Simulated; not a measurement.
# Molecular dynamics of BF2HSi

Input file:

```yaml
crystal:
  periodic: [false, false, false]
  atoms:
    - { symbol: F, position_ang: [-0.420118, -0.897808, 2.149697] }
    - { symbol: B, position_ang: [-0.01033, -0.441116, 1.03756] }
    - { symbol: Si, position_ang: [-0.390021, 0.396842, -0.719324] }
    - { symbol: F, position_ang: [0.227966, -0.597871, -1.872834] }
    - { symbol: H, position_ang: [0.592502, 1.539953, -0.5951] }
basis:
  gaussian: { orbitals: def2-SVP }
hamiltonian:
  xc: pbe0
  dispersion: d4
md:
  timestep: 0.5
  n_steps: 100
  ensemble: nve
  temperature: 1000.0
  initial_velocities: maxwell_boltzmann
  seed: 78060
```

Command:

```bash
$ dft run input.yaml --threads 1 --pin off --max-ram 2048MiB --backend cpu --events-out ev --progress --plain --runs-dir out
```

It starts from a relaxed structure.

Output, in part (step lines, the closing report, with atoms numbered from 0):

```
md step     0: t =     0.00 fs  T =  1000.0 K  F+E_penalty+E_count = -13987.06354954 eV  E_kin = 0.387780 eV  conserved = -13986.67576954 eV  (26 SCF iters)
[... lines left out ...]
Total energy: -13986.78380910 eV, -514.0048244017 hartree
Atom 0 at    -0.180873    -0.942667     2.115526 Å, force    -1.290776    -0.620244    -0.153655 eV/Å
Atom 1 at    -0.420465    -0.467572     0.908557 Å, force     0.260776    -0.024236     0.811785 eV/Å
Atom 2 at    -0.447425     0.562033    -0.844306 Å, force     0.259363    -1.334787     0.370991 eV/Å
Atom 3 at     0.305391    -0.710291    -1.653552 Å, force    -0.369077     0.746428     0.291012 eV/Å
Atom 4 at     0.621799     0.185447     0.781706 Å, force     1.139713     1.232840    -1.320133 eV/Å
Dipole moment:    -0.116485     0.153991     0.145718 e Å
```

The steps, from the saved trajectory:

| time (fs) | T (K) | potential energy less start (eV) | conserved less start (meV/atom) |
| --- | --- | --- | --- |
| 0.0 | 1000 | 0.000 | 0.00 |
| 1.5 | 984 | 0.006 | 0.01 |
| 3.0 | 949 | 0.020 | 0.02 |
| 4.5 | 911 | 0.035 | 0.02 |
| 6.0 | 872 | 0.050 | 0.01 |
| 7.5 | 821 | 0.069 | 0.01 |
| 9.0 | 761 | 0.093 | 0.02 |
| 10.5 | 704 | 0.115 | 0.03 |
| 12.0 | 667 | 0.129 | 0.03 |
| 13.5 | 650 | 0.136 | 0.03 |
| 15.0 | 645 | 0.138 | 0.02 |
| 16.5 | 638 | 0.141 | 0.02 |
| 18.0 | 625 | 0.146 | 0.02 |
| 19.5 | 615 | 0.150 | 0.03 |
| 21.0 | 612 | 0.151 | 0.02 |
| 22.5 | 609 | 0.152 | 0.01 |
| 24.0 | 595 | 0.157 | 0.01 |
| 25.5 | 569 | 0.167 | 0.02 |
| 27.0 | 542 | 0.178 | 0.03 |
| 28.5 | 525 | 0.184 | 0.03 |
| 30.0 | 522 | 0.185 | 0.03 |
| 31.5 | 532 | 0.182 | 0.02 |
| 33.0 | 549 | 0.175 | 0.02 |
| 34.5 | 570 | 0.167 | 0.03 |
| 36.0 | 602 | 0.154 | 0.03 |
| 37.5 | 652 | 0.135 | 0.03 |
| 39.0 | 722 | 0.108 | 0.03 |
| 40.5 | 808 | 0.074 | 0.02 |
| 42.0 | 896 | 0.040 | 0.00 |
| 43.5 | 954 | 0.018 | -0.04 |
| 45.0 | 916 | 0.032 | -0.09 |
| 46.5 | 733 | 0.103 | -0.09 |
| 48.0 | 458 | 0.210 | 0.03 |
| 49.5 | 285 | 0.278 | 0.11 |

All steps were run. The conserved energy stayed within 0.11 meV per atom of its start (net change 0.095 meV per atom), so the integration is sound. A run of 0.05 ps of so small a system gives no equilibrium averages. The orbitals stay closed-shell, which can raise the energy where a bond breaks towards radicals; this wasn't checked here.

Parted: Si3–H5 1.51 → 1.98 Å. Joined: B2–H5 2.64 → 1.24 Å. Pairs count as bonded within 1.25 times the sum of covalent radii (0.12 Å more for H–H).

Last frame:

```xyz
5
Properties=species:S:1:pos:R:3
F -0.181 -0.943 2.115
B -0.420 -0.468 0.909
Si -0.447 0.562 -0.844
F 0.305 -0.710 -1.654
H 0.622 0.185 0.782
```

Time of the run: 7.1 min on 1 CPU thread of a shared host.
